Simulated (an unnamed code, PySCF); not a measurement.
System: CsI, net charge 0, singlet state. SMILES: [Cs][I]
Geometry from a B3LYP-D3(BJ)/def2-TZVP (unnamed code) optimisation:
```
Cs
I 1 3.3768
```

Wanted: vertical electron affinity (to the doublet state of charge -1; a negative value means that the extra electron is unbound and the number depends on the basis; each state is the SCF solution reached for its spin), in eV. Cores are frozen in MP2, double hybrids, RPA and coupled cluster. Open shells: UHF or UKS. Spin-orbit coupling is left out. Frozen are the shells of the preceding noble gas and the d and f shells that filled before the atom's block. The outer core of K, Ca and their heavier congeners is not correlated, a term that matters for these elements. Past Kr the def2 sets carry scalar-relativistic core potentials. Anions need diffuse functions: plain sets have none, and the def2-D sets add few, on some elements no p functions. Basis-set limits of correlation are two-point, X^-3; Hartree-Fock from the larger set. The bracket is a focal-point correction in the basis named.

| level | program | vertical electron affinity (eV) |
|---|---|---|
| HF/def2-SVPD | unnamed code | ? |
| HF/def2-TZVPPD | unnamed code | ? |
| HF/def2-QZVPPD | unnamed code | 0.40 |
| PBE/def2-TZVPD | unnamed code | ? |
| B3LYP/def2-TZVPD | unnamed code | ? |
| BHLYP/def2-TZVPD | unnamed code | 0.51 |
| M06-2X/def2-TZVPD | PySCF | 0.49 |
| CAM-B3LYP/def2-TZVPD | unnamed code | ? |
| wB97X-V/def2-TZVPD | unnamed code | 0.48 |
| wB97X/def2-TZVPD | unnamed code | 0.43 |
| MP2/def2-QZVPPD | unnamed code | 0.43 |
| RI-MP2/def2-QZVPPD | unnamed code | 0.42 |
| RI-MP2/CBS(def2-TZVPPD,def2-QZVPPD) | unnamed code | 0.42 |
| SCS-MP2/def2-SVPD | unnamed code | 0.42 |
| CCSD/def2-SVPD | unnamed code | 0.43 |
| CCSD/def2-QZVPPD | unnamed code | 0.43 |
| CCSD(T)/def2-TZVPPD | unnamed code | 0.42 |
| CCSD(T)/def2-QZVPPD | unnamed code | 0.43 |
| RI-MP2/CBS(def2-TZVPPD,def2-QZVPPD)+[CCSD(T)-MP2]/def2-SVPD | unnamed code | 0.43 |
| CCSD(T)/CBS(def2-TZVPPD,def2-QZVPPD) | unnamed code | 0.43 |

Problem. Complete the blanks.

Solution. 
- HF/def2-SVPD, vertical electron affinity (eV): 0.41
- HF/def2-TZVPPD, vertical electron affinity (eV): 0.39
- PBE/def2-TZVPD, vertical electron affinity (eV): 0.62
- B3LYP/def2-TZVPD, vertical electron affinity (eV): 0.63
- CAM-B3LYP/def2-TZVPD, vertical electron affinity (eV): 0.58
